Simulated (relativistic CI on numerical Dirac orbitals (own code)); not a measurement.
# Radial parameters of Rg⁴³⁺

These numbers are calculated, not measured: Dirac-Coulomb-Breit CI, orbitals from a KLI potential per configuration, a model potential for QED, unscaled Slater integrals (own radial code, finite nucleus).

Slater integrals F^k, G^k are unscaled and averaged over j, outside the closed core [Kr] 4d10 4f14; ζ comes from projecting the Hamiltonian with its Breit term on Σ l·s of the shell.

- 5s²5p⁵5d: ζ(5p) = 1.3144e+06, F^2(5p,5d) = 204310, G^1(5p,5d) = 249870, G^3(5p,5d) = 160290, ζ(5d) = 130030 cm⁻¹; <r>(5p) = 0.4793, <r^2>(5p) = 0.2581, <r>(5d) = 0.5165, <r^2>(5d) = 0.3005 (bohr units).
- 5s²5p⁵5f: ζ(5p) = 1.3157e+06, F^2(5p,5f) = 197290, G^2(5p,5f) = 182700, G^4(5p,5f) = 128700, ζ(5f) = 24919 cm⁻¹; <r>(5p) = 0.4793, <r^2>(5p) = 0.2582, <r>(5f) = 0.5337, <r^2>(5f) = 0.3233 (bohr units).
- 5s5p⁶5d: G^2(5s,5d) = 182820, ζ(5d) = 129860 cm⁻¹; <r>(5s) = 0.4355, <r^2>(5s) = 0.212, <r>(5d) = 0.5164, <r^2>(5d) = 0.3004 (bohr units).

Averages of the first 10 configurations, taken without configuration mixing, which lowers the lowest level and can move excited configurations by several eV; other configurations of the list can lie among them:

| Configuration | Parity | States | Average energy above the lowest level (eV) |
| --- | --- | --- | --- |
| 5s²5p⁶ | even | 1 | 0.1 |
| 5s²5p⁵5d | odd | 60 | 271.4 |
| 5s²5p⁵5f | even | 84 | 504.5 |
| 5s5p⁶5d | even | 20 | 555.3 |
| 5s²5p⁵5g | odd | 108 | 712.1 |
| 5s5p⁶5f | odd | 28 | 788.9 |
| 5s²5p⁵6s | odd | 12 | 588.5 |
| 5s5p⁶5g | even | 36 | 996.5 |
| 5p⁶5d² | even | 45 | 1115.1 |
| 5p⁵5d³ | odd | 720 | 1384.5 |

Time and hardware: the calculation behind this took 0.99 s of wall time on one thread of Intel Xeon 6975P-C (Granite Rapids). The host was shared with other jobs.
